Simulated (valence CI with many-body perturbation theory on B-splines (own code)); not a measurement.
## Bh XXV: magnetic and hyperfine properties of the levels

Calculated by valence CI with perturbative core correlation (CI+MBPT): five valence electrons over a frozen Dirac-Fock core [Xe] 4f14 5d10, radial functions for each j: 7 s, 7 p, 7 d, 7 f, 4 g, 2 h, with the one-electron correlation potential Σ1 (screened to all orders), the two-electron term Σ2, the three-electron term Σ3, Breit, model QED; selected single and double excitations, second order for the rest, scaled by the run's own slope (own B-spline code, finite nucleus).

No measured levels were compared; by estimate terms of the open shell hold to a few per cent of their energy, and close levels can change places; configurations with another count of f electrons can be misplaced by thousands of cm⁻¹. Among the levels kept, up to 1000 cm⁻¹ of a level comes from second order outside the variational space, and about a tenth of that is noise between levels of different J, which matters for small intervals. The start configuration was taken from a lighter ion of the sequence.

A/g_I is the dipole constant over the nuclear g factor μ/I (μ in nuclear magnetons, uniformly magnetised nucleus), B/Q the quadrupole constant per barn. Both hold the static response of the core; the bare values leave it out. Large factors of s and p1/2 electrons are usually good to 5 to 10 %; those of open d and f shells near neutrality can be off by tens of per cent, and small factors of p3/2, d and f electrons come from cancelling terms and can be off by a factor of two or in sign, in half-filled shells by more. B is blank for J = 1/2, where it vanishes, and for nearly pure S terms. Energies count from the lowest level.

Levels are named by their leading jj configuration (3d3/2^4 stands for four electrons in 3d with j = 3/2), which in mixed levels can hold well under half, so a name can repeat and another be missing. Letters in brackets count levels of one name in rising energy.

```
                          Level  E (cm⁻¹)       g  A/g_I (MHz)  A/g_I bare  B/Q (MHz/b)  B/Q bare
           (5f5/2^3 6s^2) J=9/2       0.0   0.801         3300        3410          849       718
           (5f5/2^3 6s^2) J=3/2     22487   0.779         3050        3080         -432      -379
           (5f5/2^3 6s^2) J=5/2     37052   0.783         3390        3350          717       574
(5f5/2^2 5f7/2 6s^2) J=11/2 [a]     40252   0.977         2730        3130         2030      1440
 (5f5/2^2 5f7/2 6s^2) J=9/2 [a]     53787   1.005         2700        3320        -1940     -1530
    (5f5/2^2 5f7/2 6s^2) J=13/2     60267   1.027         2610        3250         5550      3980
 (5f5/2^2 5f7/2 6s^2) J=5/2 [a]     60882   0.982         2680        2970        -3830     -2940
             (5f5/2^4 6s) J=7/2     60926   0.558      -129000     -124000        -3310     -2450
 (5f5/2^2 5f7/2 6s^2) J=3/2 [a]     61122   1.324         1610        2810        -1800     -1500
 (5f5/2^2 5f7/2 6s^2) J=7/2 [a]     63235   1.001         2720        3290        -4310     -3280
 (5f5/2^2 5f7/2 6s^2) J=7/2 [b]     71829   1.068         2430        2870         2250      1540
    (5f5/2^2 5f7/2 6s^2) J=15/2     72448   1.049         2520        3290         9720      6960
             (5f5/2^4 6s) J=9/2     72846   0.909        95200       90300        -3580     -2700
     (5f5/2^2 5f7/2 6s^2) J=1/2     80091   0.257         5530        6080                       
 (5f5/2^2 5f7/2 6s^2) J=5/2 [b]     80118   1.122         2400        3290         3830      2930
 (5f5/2^2 5f7/2 6s^2) J=3/2 [b]     80172   1.061         2600        3420         1190      1030
(5f5/2^2 5f7/2 6s^2) J=11/2 [b]     81270   1.054         2460        3080         3800      2540
             (5f5/2^4 6s) J=3/2     84140   0.581      -215000     -204000         2710      2110
 (5f5/2^2 5f7/2 6s^2) J=9/2 [b]     86914   1.111         2310        3030         3740      2560
             (5f5/2^4 6s) J=5/2     88168   1.178       215000      205000         3380      2600
(5f5/2 5f7/2^2 6s^2) J=13/2 [a]     92799   1.027         2590        2890         5160      3830
  (5f5/2^3 5f7/2 6s) J=11/2 [a]     99084   1.039        63300       60600        -2140     -1720
   (5f5/2^3 5f7/2 6s) J=9/2 [a]    103730   0.949       -12700      -11500        -3050     -2340
 (5f5/2 5f7/2^2 6s^2) J=9/2 [a]    103800   1.074         2480        3140        -2810     -2050
 (5f5/2 5f7/2^2 6s^2) J=7/2 [a]    106450   1.068         2410        2750        -3490     -2620
    (5f5/2 5f7/2^2 6s^2) J=15/2    106520   1.075         2420        2960         8200      5910
       (5f5/2^3 5f7/2 6s) J=1/2    107640  -0.437      -392000     -375000                       
(5f5/2 5f7/2^2 6s^2) J=11/2 [a]    108590   1.083         2360        2770         1380       852
 (5f5/2 5f7/2^2 6s^2) J=3/2 [a]    110220   1.259         1800        2210         -749      -468
   (5f5/2^3 5f7/2 6s) J=7/2 [a]    111180   0.971       -47300      -43900        -4050     -3030
   (5f5/2^3 5f7/2 6s) J=3/2 [a]    112850   0.723         -882       -1270        -2700     -1930
  (5f5/2^3 5f7/2 6s) J=13/2 [a]    112940   1.073        42500       41200          216     -82.2
   (5f5/2^3 5f7/2 6s) J=5/2 [a]    115710   0.904       -24800      -23100        -3240     -2300
 (5f5/2^2 5f7/2 6s^2) J=7/2 [c]    117710   1.312         1690        2980         7480      5370
 (5f5/2 5f7/2^2 6s^2) J=5/2 [a]    117740   1.181         2230        2900        -4390     -3310
 (5f5/2 5f7/2^2 6s^2) J=9/2 [b]    119610   1.066         2450        2700         3370      2490
  (5f5/2^3 5f7/2 6s) J=15/2 [a]    119820   1.078        41800       40700         3040      1910
   (5f5/2^3 5f7/2 6s) J=7/2 [b]    120010   1.279       137000      132000         4830      3480
   (5f5/2^3 5f7/2 6s) J=9/2 [b]    120370   1.008        74500       71200        -3910     -2890
   (5f5/2^3 5f7/2 6s) J=5/2 [b]    122040   1.535       154000      149000        -56.3      -327
```

Cost: the calculation behind this needed 31 min of wall time on one thread of Intel Xeon at 2.3 GHz. The host was shared with other jobs, which can slow a run.
